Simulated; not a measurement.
Results of a calculation; reference values are marked as such.
All-electron atom: O IV in [He] 2s2 2p1. Level of theory: Dirac Kohn-Sham, BLYP, spin-unpolarised, spherical densities, point nucleus; open shells are shared between the two j in proportion to 2j + 1 (a radial shooting solver on a logarithmic mesh with Libxc functionals).

Radial electron density D(r) = 4 pi r^2 rho(r):

r (bohr)  D(r) (e/bohr)
0.007665         0.2111
0.009362         0.3063
0.01143          0.4416
0.01397          0.6321
0.01706          0.8968
0.02083           1.258
0.02525           1.720
0.03083           2.345
0.03766           3.134
0.046             4.089
0.05618           5.182
0.06862           6.339
0.08382           7.426
0.1024            8.256
0.125             8.616
0.1527            8.331
0.1865            7.358
0.2278            5.866
0.2761            4.301
0.3372            2.997
0.4118            2.376
0.503             2.471
0.6144            2.943
0.7504            3.259
0.9166            3.033
1.119             2.275
1.367             1.333
1.67             0.5900
2.04             0.1890
2.491           0.04134
3.043          0.005608

D(r) has 2 maxima, at r = 0.127, 0.769 bohr, and minima at 0.439 bohr, inside which lie 2.14 electrons.

The run behind this took 0.05 s of wall time on one thread (processor not recorded).
